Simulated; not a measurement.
Ideal-gas functions of H4O3Si, SMILES `O[SiH](O)O` at 800 K and 1 bar, from a frequency run at PBE0-D4/def2-TZVP.

Molar mass 80.11 g/mol, point group C1 (symmetry number 1), electronic degeneracy 1, moments of inertia 69.597, 76.773, 126.545 u Å². Harmonic wavenumbers (cm⁻¹, unscaled): 180, 229, 247, 317, 367, 395, 768, 783, 821, 843, 860, 910, 974, 996, 2269, 3916, 3928, 3930.

Use S(trans) = R[1.5 ln M + 2.5 ln T − 1.1517]; rotational temperatures θ = 24.2544 K / I; S(rot) = R[ln(√π/σ · √(T³/θAθBθC)) + 1.5]; for each mode x = 1.438777 ν̃/T, S = R[x/(eˣ − 1) − ln(1 − e⁻ˣ)] and H = RT x/(eˣ − 1); 1 cm⁻¹ = 0.0119627 kJ/mol; R = 8.31446 J/(mol·K).

Question: By hand: the entropy, in J/(mol·K).

Answer: Translation 184.0. Rotation: θ = 0.3485, 0.3159, 0.1917 K, giving 116.6. Vibration, mode by mode: 17.73, 15.75, 15.13, 13.10, 11.92, 11.33, 6.26, 6.12, 5.79, 5.61, 5.47, 5.09, 4.64, 4.50, 0.72, 0.06, 0.06, 0.06, in all 129.3. Electronic 0.0. Sum 429.9 J/(mol·K).

Question: By hand: H − E and G − E in kJ/mol, counted from the electronic energy.

Answer: Zero-point energy ½ × 22733 × 0.0119627 = 136.0; thermal vibration 53.2; translation, rotation and pV give 4 RT = 26.6. H − E = 215.8 kJ/mol, and G − E = 215.8 − 800 × 429.9/1000 = -128.1 kJ/mol.

Vibration gives 30 % of the entropy. The sum counts one conformer and one mirror image; others add a mixing term.

Wall-clock times of runs on this molecule (8 atoms): PBE0-D4/def2-TZVP relaxation, 28 s; PBE0-D4/def2-TZVP vibrational analysis, 90 s. They ran on 2 threads (processor not recorded). The program was a development build.
